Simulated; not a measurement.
Species: neutral technetium. Configuration: [Kr] 4d5 5s2 (the NIST ground configuration).

Method: Dirac Kohn-Sham, LDA (Slater exchange, Perdew-Zunger correlation), spin-unpolarised, spherical densities, finite nucleus; open shells are shared between the two j in proportion to 2j + 1; Fermi nuclear charge, rms radius 4.4112 fm; computed with a radial shooting solver on a logarithmic mesh with Libxc functionals.

Energy parts (eV):
part                       energy
total                 -116515.632
kinetic                120992.999
electron-nucleus      -281671.292
Hartree                 47538.447
exchange-correlation    -3375.786

Orbitals (lengths in bohr, moments of r in powers of bohr):
orbital  occ.  eigenvalue (eV)      <r>  small-component weight
1s1/2       2        -20829.24  0.03432                2.46e-02
2s1/2       2        -2971.905   0.1494                5.06e-03
2p1/2       2        -2742.406   0.1272                5.08e-03
2p3/2       4        -2624.349   0.1318                4.90e-03
3s1/2       2        -517.1263   0.4160                1.36e-03
3p1/2       2        -428.8485   0.4096                1.31e-03
3p3/2       4        -409.0901   0.4202                1.27e-03
3d3/2       4        -252.2781   0.3973                1.15e-03
3d5/2       6        -248.4758   0.4007                1.14e-03
4s1/2       2         -73.3484    1.056                3.23e-04
4p1/2       2         -47.4306    1.151                2.74e-04
4p3/2       4         -44.4338    1.182                2.62e-04
4d3/2       2          -6.9854    1.714                1.37e-04
4d5/2       3          -6.6974    1.737                1.34e-04
5s1/2       2          -5.2657    3.271                3.66e-05
5p1/2       0          -1.6260    4.520                1.83e-05
5p3/2       0          -1.4807    4.676                1.71e-05
6s1/2       0          -0.0337    17.28                1.86e-06

The highest occupied level is 5s1/2 at -5.266 eV. For comparison, the ionisation energy in NIST's Atomic Spectra Database is 7.119 eV (measured). In exact Kohn-Sham theory the highest level is minus the ionisation energy, but local and semilocal functionals leave it too shallow, through self-interaction and a potential that decays too fast; potentials with the right tail come closer. Summed over all electrons, <r^2> = 58.65 bohr^2, which gives a Langevin (diamagnetic) susceptibility term of -46.5 x 10^-6 cm^3/mol. The electron density at the nucleus is 9.973e+04 e/bohr^3. The density falls to 0.001 e/bohr^3 at r = 4.74 bohr.

Beside tabulated values, note that spin-unpolarised runs miss the spin-polarisation part of the exchange energy of open shells.

Run time: the run behind this needed 0.14 s of wall time on one thread (processor not recorded).
